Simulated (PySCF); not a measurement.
Species: B(AsMe3)H3, C₃H₁₂AsB.
SMILES: `[H]B([H])([H])<-[As](C)(C)C`

The closed-shell ground state was solved at several levels (PySCF, density fitting, gas phase). Geometry: PBE0-D3(BJ)/def2-SVP; no solvent, vibrations or thermal averaging. Relativistic effects, spin–orbit coupling among them, are left out although an element past zinc is present.

| level | basis functions | HOMO (eV) | LUMO (eV) | gap (eV) | dipole (D) |
| --- | --- | --- | --- | --- | --- |
| KT2/pcSseg-1 | 169 | -6.74 | -0.13 | 6.61 | 5.02 |
| wB97X-D/def2-SVPD | 214 | -9.59 | 1.82 | 11.41 | 5.24 |
| B3LYP/pcJ-1 (pcSseg-1 on As) | 269 | -7.63 | 0.45 | 8.08 | 5.21 |

**Question.** Estimate the row for PBE0/pcSseg-1, a basis of 169 functions; the other rows only guide the guess.

**Answer.** HOMO -7.83 eV, LUMO 0.76 eV, gap 8.59 eV, dipole 5.25 D.

**Question.** Over all these levels, which gives the widest orbital gap and which the narrowest?

**Answer.** wB97X-D/def2-SVPD (range-separated hybrid) has the widest, 11.41 eV, and KT2/pcSseg-1 (GGA) the narrowest, 6.61 eV. Functional and basis both differ between the two, so the spread mixes both effects.

**Question.** How far do the dipole and the HOMO energy spread over the levels?

**Answer.** The dipole runs from 5.02 to 5.25 D (mean 5.18 D) and the HOMO from -9.59 to -6.74 eV.

Cost: 4 timed runs behind this (inputs of 17 atoms) took 29 s to 4.5 min of wall time each, on one thread of Arm Neoverse V1. Of these: KT2/pcSseg-1 NMR shielding, 29 s; PBE0/pcSseg-1 NMR shielding, 29 s; TDDFT wB97X-D/def2-SVPD, 4.5 min. This isn't a like-for-like benchmark. The hosts were shared, so the times are rough.
